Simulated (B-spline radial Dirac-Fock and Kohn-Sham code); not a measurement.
# Auger decay of the 3d3/2 hole in Es

System: the free einsteinium atom, [Rn] 5f9 6d2 7s2 (an excited configuration).

These are calculated numbers from a radial B-spline solver; the model is one-electron (LDA, Dirac) transition rates at Dirac-Fock energies. Kinetic energies are configuration averages from the vacuum level; the two-hole energies are estimated from single-hole states.

```
transition  kinetic energy (eV)  width (meV)  share (%)
   M4-M5O4                64.84          207        4.7
   M4-M5O6                214.5          155        3.5
   M4-N1N4               1642.2          117        2.7
   M4-N2N4               1842.0          106        2.4
   M4-N1N6               2108.8         76.3        1.7
   M4-N3N4               2192.2          195        4.4
   M4-N2N6               2305.5         63.9        1.5
   M4-N4N4               2498.5          185        4.2
   M4-N4N5               2561.4          357        8.2
   M4-N4N6               2969.8          232        5.3
   M4-N4N7               2983.0          270        6.2
   M4-N5N6               3029.9          282        6.5
   M4-N4O4               3403.9         64.7        1.5
   M4-N4O5               3417.2         73.7        1.7
   M4-N6N6               3434.8          280        6.4
   M4-N6N7               3450.6          798       18.2
```

The listed channels hold 79 % of the non-radiative rate. Summed by principal shells, of 4.38 eV in all: MNN 71.1 %, MNO 17.2 %, MMO 9.4 %, MOO 1.1 %, MNP 0.8 %, MMP 0.3 %.
